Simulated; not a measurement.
`BC#CC` + `CC(C)N` → `BNC(C)C` + `C#CC` at 700 K and 1 bar (ligand exchange at a B–C bond).

Program: an electronic-structure code. Geometries: PBE0-D4/def2-TZVP. ΔE: electronic, gas phase. CCSD(T)/CBS is the MP2 limit (def2-TZVPP, def2-QZVPP) plus CCSD(T) − MP2 in def2-TZVPP, frozen cores. This one scheme is used for every species. One conformer a species, not always the lowest.

| species | CCSD(T)/CBS energy (Eh) | H − E (kJ/mol) | S (J/(mol·K)) |
| --- | --- | --- | --- |
| `BC#CC` | -141.88997 | 237.9 | 406.5 |
| `CC(C)N` | -174.28253 | 389.3 | 410.3 |
| `BNC(C)C` | -199.71335 | 435.9 | 462.6 |
| `C#CC` | -116.49627 | 191.4 | 312.9 |

H − E and S are ideal-gas, rigid-rotor, harmonic terms from PBE0-D4/def2-TZVP, for one conformer and one mirror image of each species. 1 Eh = 2625.50 kJ/mol, R = 8.31446 J/(mol·K).

Q: By hand: ΔE, ΔH, ΔS and ΔG.

A: ΔE = (-199.71335) + (-116.49627) − (-141.88997) − (-174.28253) = -0.03712 Eh = -97.5 kJ/mol. Δ(H − E) = 435.9 + 191.4 − 237.9 − 389.3 = 0.1, so ΔH = -97.4 kJ/mol. ΔS = 462.6 + 312.9 − 406.5 − 410.3 = -41.3 J/(mol·K). ΔG = -97.4 − 700 × (-41.3)/1000 = -68.5 kJ/mol.

Q: By hand: the equilibrium constant, and the temperature at which ΔG would vanish if ΔH and ΔS stayed fixed.

A: log₁₀ K = −ΔG/(RT ln 10) = 5.1. ΔG = 0 at ΔH/ΔS = 2358 K.

ΔH outweighs TΔS. A doubt of 5 kJ/mol in ΔE shifts log₁₀ K by 0.4 here. Other conformers and mirror images would add mixing entropy, several J/(mol·K) or more a flexible species. Modes under 60 cm⁻¹, often nearly free rotors, make the harmonic entropy too high. These are equilibria of isolated gas molecules and say nothing of rates. Largest T1 diagnostic: 0.013 (customary marks: 0.02 for closed shells, 0.045 for open ones).

Wall-clock times of runs on species here (7 to 15 atoms): PBE0-D4/def2-TZVPP single point (4 runs), 0.75 to 2.7 s each; PBE0-D4/def2-TZVP relaxation (4 runs), 4.9 to 14 s each; MP2/def2-QZVPP single point (3 runs), 6 to 27 s each; CCSD(T)/def2-TZVPP single point (4 runs), 7 s to 11 min each; PBE0-D4/def2-TZVP vibrational analysis (4 runs), 21 s to 2.9 min each. They ran on 2 to 4 threads of various AMD EPYC and Arm Neoverse processors. The hosts were shared with other jobs. The program was a development build.
